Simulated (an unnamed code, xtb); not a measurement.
Final energies of C2H9NSi (drawn as C[C@H](N)[SiH3]), multiplicity 1 in kcal/mol relative to the start "positions of C2 and Si4 exchanged", each level at its own relaxed geometry (xtb for GFN2-xTB, else the unnamed code in def2-TZVP; the unnamed code runs restricted). A star marks a level that ends at another structure (bonds, symmetry or shape) than B3LYP (VWN5)-D3(BJ). An optimiser finds the nearest stationary point, so a lower structure may exist.

The structure taken as zero, at B3LYP (VWN5)-D3(BJ)/def2-TZVP:

```xyz
13

C     -1.1284    -1.2756    -0.1777
C      1.6098     0.1474    -0.5659
N     -0.7541     1.5571     0.3896
Si     0.0523     0.0267     0.4646
H     -1.4078    -1.0720    -1.2138
H     -2.0440    -1.3102     0.4184
H     -0.6719    -2.2675    -0.1339
H      0.4563    -0.3730     1.8467
H     -0.2335     2.4056     0.5542
H     -1.6902     1.6475     0.7553
H      1.3717     0.3690    -1.6085
H      2.2706     0.9356    -0.1957
H      2.1694    -0.7906    -0.5333
```
Charge 0, spin multiplicity 1.

```tsv
start	ends at B3LYP (VWN5)-D3(BJ) as	GFN2-xTB	B3LYP (VWN5)-D3(BJ)
bond Si4-H12 stretched by 1.4 A	same bonds (C1)	16.0	43.5
positions of C2 and N3 exchanged	CNC[SiH3] (C1)	14.8*	50.5
positions of C2 and Si4 exchanged	C[SiH](C)N (Cs)	0.0	0.0
```

* positions of C2 and N3 exchanged, GFN2-xTB: CNC[SiH3] (C1); against B3LYP (VWN5)-D3(BJ): another conformation, C–N–C–Si torsions 179° against 78°.
